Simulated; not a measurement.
A short molecular-dynamics run on TaS(OiPr)3 (C₉H₂₁O₃STa).

```yaml
crystal:
  periodic: [false, false, false]
  atoms:
    - {symbol: Ta, position_ang: [0.235779, 0.132007, 0.152461]}
    - {symbol: S, position_ang: [-0.648872, -1.336130, 1.536691]}
    - {symbol: O, position_ang: [2.134651, 0.022113, 0.225026]}
    - {symbol: C, position_ang: [3.240288, -0.801942, 0.611238]}
    - {symbol: C, position_ang: [3.122063, -2.170841, -0.058311]}
    - {symbol: C, position_ang: [3.315685, -0.886356, 2.133869]}
    - {symbol: H, position_ang: [4.148759, -0.283925, 0.226040]}
    - {symbol: H, position_ang: [2.211994, -2.694435, 0.303760]}
    - {symbol: H, position_ang: [4.003413, -2.801800, 0.174505]}
    - {symbol: H, position_ang: [3.052925, -2.063886, -1.159981]}
    - {symbol: H, position_ang: [3.398880, 0.126174, 2.577426]}
    - {symbol: H, position_ang: [2.402013, -1.371947, 2.535551]}
    - {symbol: H, position_ang: [4.197848, -1.478838, 2.450007]}
    - {symbol: O, position_ang: [-0.331692, 1.875474, 0.660362]}
    - {symbol: C, position_ang: [-1.311913, 2.622780, 1.385657]}
    - {symbol: C, position_ang: [-2.709410, 2.268742, 0.881473]}
    - {symbol: C, position_ang: [-0.981122, 4.106150, 1.253885]}
    - {symbol: H, position_ang: [-1.228924, 2.320872, 2.455891]}
    - {symbol: H, position_ang: [-2.815045, 2.539335, -0.189880]}
    - {symbol: H, position_ang: [-3.485373, 2.813230, 1.456507]}
    - {symbol: H, position_ang: [-2.895612, 1.181196, 0.992647]}
    - {symbol: H, position_ang: [0.047330, 4.309899, 1.610936]}
    - {symbol: H, position_ang: [-1.050969, 4.425043, 0.193715]}
    - {symbol: H, position_ang: [-1.686575, 4.718229, 1.851117]}
    - {symbol: O, position_ang: [-0.367662, -0.270068, -1.604832]}
    - {symbol: C, position_ang: [-1.174436, -1.139665, -2.406484]}
    - {symbol: C, position_ang: [-2.634484, -1.033630, -1.972509]}
    - {symbol: C, position_ang: [-0.629056, -2.563724, -2.328231]}
    - {symbol: H, position_ang: [-1.073858, -0.765091, -3.450917]}
    - {symbol: H, position_ang: [-2.747434, -1.385496, -0.926046]}
    - {symbol: H, position_ang: [-3.284271, -1.652332, -2.623652]}
    - {symbol: H, position_ang: [-2.984218, 0.016558, -2.029995]}
    - {symbol: H, position_ang: [0.434369, -2.592807, -2.639246]}
    - {symbol: H, position_ang: [-0.701696, -2.942934, -1.287787]}
    - {symbol: H, position_ang: [-1.203396, -3.241943, -2.990903]}
basis:
  gaussian: {orbitals: def2-SVP}
hamiltonian: {xc: {name: r2SCAN}}
md: {timestep: 1 fs, n_steps: 25, ensemble: nvt_nose_hoover, temperature: 700, initial_velocities: maxwell_boltzmann, seed: 108}
scf: {omitted_lower_state_checks: [starts]}
```

```sh
$ dft run in.yaml --threads 2 --pin off --events-out ev --progress --plain --max-ram 22528MiB --backend cuda --devices 0, --max-vram 18GiB
```

```json
{"step": "0", "time (fs)": "0.0", "potential energy (eV)": "-28187.1175", "kinetic (eV)": "2.9859", "T (K)": "700", "conserved (eV)": "-28184.1315"}
{"step": "1", "time (fs)": "1.0", "potential energy (eV)": "-28186.7381", "kinetic (eV)": "2.6305", "T (K)": "617", "conserved (eV)": "-28184.1076"}
{"step": "2", "time (fs)": "2.0", "potential energy (eV)": "-28186.0053", "kinetic (eV)": "1.9478", "T (K)": "457", "conserved (eV)": "-28184.0577"}
{"step": "3", "time (fs)": "3.0", "potential energy (eV)": "-28185.6352", "kinetic (eV)": "1.5834", "T (K)": "371", "conserved (eV)": "-28184.0521"}
{"step": "4", "time (fs)": "4.0", "potential energy (eV)": "-28185.7272", "kinetic (eV)": "1.6425", "T (K)": "385", "conserved (eV)": "-28184.0852"}
{"step": "5", "time (fs)": "5.0", "potential energy (eV)": "-28185.8052", "kinetic (eV)": "1.7047", "T (K)": "400", "conserved (eV)": "-28184.1015"}
{"step": "6", "time (fs)": "6.0", "potential energy (eV)": "-28185.5842", "kinetic (eV)": "1.4887", "T (K)": "349", "conserved (eV)": "-28184.0971"}
{"step": "7", "time (fs)": "7.0", "potential energy (eV)": "-28185.1499", "kinetic (eV)": "1.0843", "T (K)": "254", "conserved (eV)": "-28184.0677"}
{"step": "8", "time (fs)": "8.0", "potential energy (eV)": "-28184.9743", "kinetic (eV)": "0.9392", "T (K)": "220", "conserved (eV)": "-28184.0379"}
{"step": "9", "time (fs)": "9.0", "potential energy (eV)": "-28185.4591", "kinetic (eV)": "1.3942", "T (K)": "327", "conserved (eV)": "-28184.0685"}
{"step": "10", "time (fs)": "10.0", "potential energy (eV)": "-28186.1736", "kinetic (eV)": "2.0640", "T (K)": "484", "conserved (eV)": "-28184.1147"}
{"step": "11", "time (fs)": "11.0", "potential energy (eV)": "-28186.4265", "kinetic (eV)": "2.3125", "T (K)": "542", "conserved (eV)": "-28184.1211"}
{"step": "12", "time (fs)": "12.0", "potential energy (eV)": "-28186.0976", "kinetic (eV)": "2.0153", "T (K)": "472", "conserved (eV)": "-28184.0914"}
{"step": "13", "time (fs)": "13.0", "potential energy (eV)": "-28185.6508", "kinetic (eV)": "1.6095", "T (K)": "377", "conserved (eV)": "-28184.0523"}
{"step": "14", "time (fs)": "14.0", "potential energy (eV)": "-28185.6417", "kinetic (eV)": "1.5917", "T (K)": "373", "conserved (eV)": "-28184.0627"}
{"step": "15", "time (fs)": "15.0", "potential energy (eV)": "-28185.9357", "kinetic (eV)": "1.8524", "T (K)": "434", "conserved (eV)": "-28184.0980"}
{"step": "16", "time (fs)": "16.0", "potential energy (eV)": "-28186.0114", "kinetic (eV)": "1.9204", "T (K)": "450", "conserved (eV)": "-28184.1082"}
{"step": "17", "time (fs)": "17.0", "potential energy (eV)": "-28185.6822", "kinetic (eV)": "1.6070", "T (K)": "377", "conserved (eV)": "-28184.0948"}
{"step": "18", "time (fs)": "18.0", "potential energy (eV)": "-28185.1789", "kinetic (eV)": "1.1408", "T (K)": "267", "conserved (eV)": "-28184.0597"}
{"step": "19", "time (fs)": "19.0", "potential energy (eV)": "-28185.0416", "kinetic (eV)": "1.0233", "T (K)": "240", "conserved (eV)": "-28184.0416"}
{"step": "20", "time (fs)": "20.0", "potential energy (eV)": "-28185.5089", "kinetic (eV)": "1.4548", "T (K)": "341", "conserved (eV)": "-28184.0794"}
{"step": "21", "time (fs)": "21.0", "potential energy (eV)": "-28186.0492", "kinetic (eV)": "1.9627", "T (K)": "460", "conserved (eV)": "-28184.1149"}
{"step": "22", "time (fs)": "22.0", "potential energy (eV)": "-28186.1151", "kinetic (eV)": "2.0346", "T (K)": "477", "conserved (eV)": "-28184.1126"}
{"step": "23", "time (fs)": "23.0", "potential energy (eV)": "-28185.7294", "kinetic (eV)": "1.6851", "T (K)": "395", "conserved (eV)": "-28184.0802"}
{"step": "24", "time (fs)": "24.0", "potential energy (eV)": "-28185.3929", "kinetic (eV)": "1.3815", "T (K)": "324", "conserved (eV)": "-28184.0503"}
{"step": "25", "time (fs)": "25.0", "potential energy (eV)": "-28185.5237", "kinetic (eV)": "1.4942", "T (K)": "350", "conserved (eV)": "-28184.0716"}
```

Velocities are drawn at the set temperature; a run this short doesn't reach equilibrium.

In the def2 sets Ta takes a core potential; there is no spin–orbit coupling.

Frames (Å, forces in eV/Å):

```xyz
35
time=0.0 fs
Ta    0.236    0.132    0.152    0.009    0.022   -0.011
S    -0.649   -1.336    1.537    0.071    0.125   -0.103
O     2.135    0.022    0.225   -0.132   -0.130    0.049
C     3.240   -0.802    0.611    0.138    0.048   -0.033
C     3.122   -2.171   -0.058   -0.034   -0.053   -0.032
C     3.316   -0.886    2.134   -0.028    0.003    0.072
H     4.149   -0.284    0.226   -0.212   -0.116    0.087
H     2.212   -2.694    0.304    0.197    0.123   -0.069
H     4.003   -2.802    0.175   -0.188    0.149   -0.043
H     3.053   -2.064   -1.160    0.021   -0.008    0.260
H     3.399    0.126    2.577   -0.022   -0.232   -0.117
H     2.402   -1.372    2.536    0.204    0.108   -0.098
H     4.198   -1.479    2.450   -0.189    0.130   -0.085
O    -0.332    1.875    0.660   -0.056   -0.117   -0.023
C    -1.312    2.623    1.386   -0.007   -0.013    0.139
C    -2.709    2.269    0.881   -0.060   -0.009   -0.055
C    -0.981    4.106    1.254    0.020    0.080   -0.032
H    -1.229    2.321    2.456   -0.011    0.061   -0.231
H    -2.815    2.539   -0.190    0.038   -0.051    0.232
H    -3.485    2.813    1.457    0.180   -0.115   -0.118
H    -2.896    1.181    0.993    0.049    0.233   -0.016
H     0.047    4.310    1.611   -0.228   -0.061   -0.080
H    -1.051    4.425    0.194    0.016   -0.084    0.230
H    -1.687    4.718    1.851    0.149   -0.149   -0.128
O    -0.368   -0.270   -1.605   -0.032   -0.072    0.148
C    -1.174   -1.140   -2.406   -0.005    0.026   -0.146
C    -2.634   -1.034   -1.973   -0.066    0.004    0.047
C    -0.629   -2.564   -2.328    0.031   -0.068    0.029
H    -1.074   -0.765   -3.451   -0.017   -0.076    0.233
H    -2.747   -1.385   -0.926    0.032    0.068   -0.225
H    -3.284   -1.652   -2.624    0.153    0.130    0.134
H    -2.984    0.017   -2.030    0.091   -0.226    0.003
H     0.434   -2.593   -2.639   -0.236    0.023    0.061
H    -0.702   -2.943   -1.288    0.007    0.087   -0.220
H    -1.203   -3.242   -2.991    0.116    0.159    0.141
35
time=5.0 fs
Ta    0.252    0.127    0.153   -1.480    0.397   -0.215
S    -0.666   -1.317    1.557    0.225    0.200   -0.260
O     2.122    0.047    0.238    0.289   -0.397   -0.367
C     3.223   -0.777    0.576    0.232   -0.431    1.283
C     3.113   -2.194   -0.086   -1.963    0.882    0.849
C     3.263   -0.874    2.184    0.522    0.018   -2.634
H     4.088   -0.263    0.110    0.210   -0.027    0.558
H     2.154   -2.630    0.309    0.588    0.021   -0.046
H     3.914   -2.923    0.116    0.146    0.431   -0.168
H     2.877   -2.030   -1.146    0.554   -0.219   -0.294
H     3.384    0.132    2.655   -0.234   -0.630   -0.224
H     2.332   -1.420    2.449    0.405    0.340    0.312
H     4.161   -1.491    2.318   -0.007   -0.105    0.791
O    -0.349    1.883    0.612    0.144   -0.614   -0.707
C    -1.342    2.584    1.349    2.511    0.774    2.224
C    -2.701    2.263    0.924   -1.455   -0.540   -0.275
C    -0.987    4.097    1.262    0.833   -1.072   -0.042
H    -1.136    2.274    2.383   -0.370   -0.096    0.449
H    -2.721    2.622   -0.112   -0.904   -0.223   -0.299
H    -3.492    2.681    1.561    0.165    0.992   -0.127
H    -3.013    1.211    1.049    0.784   -0.281   -0.612
H     0.113    4.304    1.579   -1.769   -0.372   -0.652
H    -1.174    4.287    0.194    0.361    0.785   -0.003
H    -1.680    4.670    1.889   -0.034    0.208    0.012
O    -0.378   -0.233   -1.616    0.397   -0.205    0.983
C    -1.185   -1.131   -2.401    1.918    0.411   -0.110
C    -2.600   -1.024   -1.991   -2.348   -1.513    0.343
C    -0.634   -2.576   -2.309    0.125   -0.213   -0.117
H    -1.047   -0.642   -3.399   -0.319   -0.891    0.017
H    -2.942   -1.463   -1.030    1.174    0.212    0.441
H    -3.213   -1.742   -2.600    0.179    0.997   -0.495
H    -3.001   -0.006   -1.968   -0.030    0.177   -0.530
H     0.398   -2.785   -2.680   -0.198    0.910    0.176
H    -0.633   -2.907   -1.224   -0.437    0.083   -1.040
H    -1.223   -3.215   -3.008   -0.214   -0.010    0.778
35
time=10.0 fs
Ta    0.265    0.123    0.153   -2.552    0.562   -0.180
S    -0.681   -1.297    1.576    0.328    0.260   -0.371
O     2.114    0.067    0.245    0.940   -0.398   -0.496
C     3.211   -0.760    0.565    0.220   -0.796    1.611
C     3.079   -2.192   -0.105   -2.917    0.598    1.039
C     3.225   -0.867    2.180    0.275   -1.432   -2.315
H     4.077   -0.247    0.112    0.302   -0.029    0.474
H     2.088   -2.636    0.352    1.620    0.504   -0.673
H     3.862   -2.959    0.026    0.211    0.551    0.105
H     2.824   -2.043   -1.172    0.408   -0.106    0.076
H     3.329    0.080    2.721   -0.076    0.181   -0.206
H     2.281   -1.427    2.456    0.850    0.618   -0.059
H     4.107   -1.514    2.353   -0.215    0.108    0.573
O    -0.365    1.883    0.554    0.195   -0.602   -0.368
C    -1.327    2.560    1.353    1.688    0.525    1.658
C    -2.718    2.251    0.961   -1.036    0.205   -0.903
C    -0.998    4.065    1.265   -2.090   -0.688   -0.736
H    -1.121    2.212    2.388   -0.223    0.079    0.036
H    -2.814    2.651   -0.078   -0.485   -0.315    0.358
H    -3.453    2.742    1.630    0.231    0.126   -0.221
H    -2.973    1.181    0.983    0.288   -0.098   -0.098
H     0.029    4.261    1.465    1.172    0.207    0.362
H    -1.218    4.311    0.204    0.183    0.387    0.288
H    -1.673    4.661    1.924    0.406   -0.237   -0.282
O    -0.384   -0.198   -1.614    0.462   -0.552    0.651
C    -1.163   -1.117   -2.393    0.916   -0.208    0.594
C    -2.605   -1.036   -2.002   -1.009   -0.251    0.228
C    -0.639   -2.585   -2.298   -0.551    1.301   -0.820
H    -1.076   -0.685   -3.389    0.094   -0.288   -0.719
H    -2.891   -1.495   -1.040    0.579    0.142    0.258
H    -3.139   -1.664   -2.715   -0.479    0.089   -0.487
H    -3.014   -0.008   -2.015    0.194   -0.182   -0.163
H     0.349   -2.794   -2.699    0.590    0.457   -0.176
H    -0.654   -2.881   -1.267   -0.145   -0.382    0.973
H    -1.310   -3.211   -2.885   -0.376   -0.337   -0.012
35
time=15.0 fs
Ta    0.276    0.120    0.153   -2.697    0.538    0.099
S    -0.693   -1.275    1.592    0.385    0.283   -0.404
O     2.119    0.080    0.246    1.288   -0.115   -0.306
C     3.202   -0.759    0.584    0.489   -0.836    0.594
C     3.008   -2.170   -0.112    1.791    1.400   -0.128
C     3.202   -0.882    2.129    0.796    0.407    0.571
H     4.124   -0.243    0.221   -0.278   -0.325    0.140
H     2.178   -2.630    0.349   -1.506   -0.807    0.575
H     3.862   -2.877   -0.033   -0.023    0.491    0.384
H     2.856   -2.076   -1.194   -0.265    0.302   -0.095
H     3.262    0.079    2.733    0.068   -0.558   -1.099
H     2.297   -1.362    2.491   -0.627   -0.265   -0.165
H     4.018   -1.518    2.514    0.145    0.051   -0.294
O    -0.377    1.874    0.491    0.077   -0.214    0.666
C    -1.283    2.545    1.386   -1.187   -0.180   -1.315
C    -2.752    2.240    0.983    0.955   -0.180   -0.164
C    -1.037    4.018    1.253    3.297    1.151    0.338
H    -1.152    2.165    2.415    0.305    0.103   -0.013
H    -3.018    2.624   -0.006    0.399    0.224   -0.416
H    -3.378    2.836    1.664   -0.388   -0.790    0.326
H    -2.873    1.134    0.902   -0.485    0.485    0.711
H     0.125    4.249    1.426   -2.296   -0.410   -0.090
H    -1.222    4.428    0.251   -0.212   -0.397   -0.233
H    -1.611    4.634    1.944   -0.193    0.038    0.449
O    -0.383   -0.173   -1.603    0.180   -1.032   -0.380
C    -1.124   -1.106   -2.379   -1.147   -0.222   -1.441
C    -2.629   -1.055   -2.011    0.651   -0.223   -1.509
C    -0.652   -2.575   -2.298   -0.307   -0.314    1.533
H    -1.083   -0.802   -3.486    0.401    0.015    1.184
H    -2.714   -1.493   -0.995   -0.680    0.053   -0.409
H    -3.157   -1.559   -2.897    0.295   -0.031    1.586
H    -2.994   -0.026   -2.096    0.021    0.278    0.536
H     0.380   -2.695   -2.734   -0.843   -0.233    0.353
H    -0.699   -2.915   -1.184    0.516    0.593   -1.468
H    -1.444   -3.253   -2.752    1.074    0.723   -0.116
35
time=20.0 fs
Ta    0.283    0.117    0.153   -2.078    0.345    0.069
S    -0.703   -1.250    1.605    0.357    0.240   -0.367
O     2.144    0.093    0.242    0.944    0.349   -0.018
C     3.200   -0.776    0.615   -0.581   -0.955   -1.015
C     2.958   -2.125   -0.116   -0.614   -0.871    1.219
C     3.193   -0.899    2.084   -1.921   -1.660    2.710
H     4.147   -0.295    0.349    0.238    0.032   -0.649
H     2.046   -2.730    0.410    1.984    1.432   -1.328
H     3.884   -2.708   -0.006   -0.057   -0.417    0.217
H     2.839   -2.045   -1.219   -0.346    0.299    0.436
H     3.208    0.062    2.567    0.234    1.022    0.183
H     2.195   -1.352    2.481    1.251    0.529   -0.875
H     3.953   -1.507    2.610    0.267    0.006   -0.713
O    -0.389    1.861    0.438   -0.086    0.200    1.279
C    -1.258    2.528    1.397   -2.283   -0.408   -2.236
C    -2.771    2.229    1.001    1.124    0.613    0.087
C    -1.037    3.990    1.246   -2.113    1.378    0.506
H    -1.120    2.143    2.430    0.340    0.099   -0.316
H    -3.131    2.628    0.015    0.832   -0.059    0.405
H    -3.375    2.762    1.757   -0.217   -0.619    0.086
H    -2.874    1.148    0.965   -0.560   -0.437    0.385
H    -0.045    4.196    1.400    3.220    0.709    0.541
H    -1.272    4.455    0.262   -0.236   -0.721    0.214
H    -1.579    4.595    2.028    0.164   -0.590   -0.528
O    -0.378   -0.162   -1.596    0.010   -1.222   -0.658
C    -1.107   -1.101   -2.384   -1.894   -0.966    0.775
C    -2.637   -1.072   -2.040    2.299    2.390    0.499
C    -0.670   -2.561   -2.275    0.341    1.779   -0.100
H    -1.001   -0.894   -3.425    0.350    1.063   -1.193
H    -2.678   -1.484   -1.026   -0.836   -0.230   -0.014
H    -3.174   -1.508   -2.843   -0.857   -1.285   -0.598
H    -2.962   -0.006   -2.065    0.062   -0.317    0.427
H     0.298   -2.648   -2.724    0.901   -0.634   -0.502
H    -0.638   -2.862   -1.272    0.367   -0.439    2.172
H    -1.421   -3.199   -2.681   -0.605   -0.654   -1.099
35
time=25.0 fs
Ta    0.287    0.115    0.154   -1.191    0.427   -0.191
S    -0.710   -1.224    1.615    0.352    0.141   -0.291
O     2.181    0.110    0.237   -0.121    0.535    0.068
C     3.191   -0.809    0.627    0.372    0.563   -1.607
C     2.913   -2.086   -0.105    4.613    0.947   -1.165
C     3.161   -0.933    2.084    0.979    2.911    1.400
H     4.184   -0.360    0.348   -0.577   -0.294   -0.323
H     2.164   -2.643    0.284   -2.970   -1.914    1.680
H     3.881   -2.625    0.059   -0.641   -0.427   -0.516
H     2.750   -1.944   -1.174    0.133    0.133   -0.310
H     3.206    0.179    2.421    0.091   -1.730    0.108
H     2.208   -1.291    2.343   -1.658   -0.832    0.901
H     3.957   -1.503    2.564    0.252   -0.187   -0.072
O    -0.402    1.851    0.402   -0.296    0.239    0.959
C    -1.275    2.503    1.366   -0.739    0.067   -0.996
C    -2.769    2.223    1.025    0.440   -1.771    1.939
C    -1.042    3.987    1.250    3.508    0.062    0.759
H    -1.016    2.141    2.380   -0.124   -0.071   -0.167
H    -3.082    2.638    0.075   -0.100    0.185   -0.461
H    -3.418    2.559    1.863    0.255    0.572   -0.388
H    -2.984    1.118    1.103    0.402    0.594   -0.645
H     0.139    4.229    1.435   -2.658   -0.461   -0.697
H    -1.378    4.349    0.279    0.073    0.287   -0.236
H    -1.550    4.475    2.065   -0.593    0.586    0.442
O    -0.374   -0.169   -1.599   -0.123   -1.149   -0.114
C    -1.121   -1.111   -2.387    0.018    0.732   -1.611
C    -2.610   -1.054   -2.068   -1.066   -0.642   -0.093
C    -0.680   -2.528   -2.245    1.530   -2.179    0.524
H    -0.868   -0.797   -3.475   -0.789   -0.260    1.284
H    -2.817   -1.520   -1.075    0.359    0.053   -0.250
H    -3.287   -1.653   -2.804    1.217    1.195    0.848
H    -2.930   -0.018   -1.946   -0.340    0.326   -0.392
H     0.312   -2.721   -2.770   -0.802    0.236    0.569
H    -0.517   -2.842   -1.121   -0.656    0.452   -1.884
H    -1.431   -3.208   -2.783    0.851    0.676    0.928
```

Run time 99 s (2 threads of AMD EPYC 7R13 on a shared host and a share (18 GiB) of an NVIDIA H100 80GB HBM3), peak host memory 1.1 GiB.
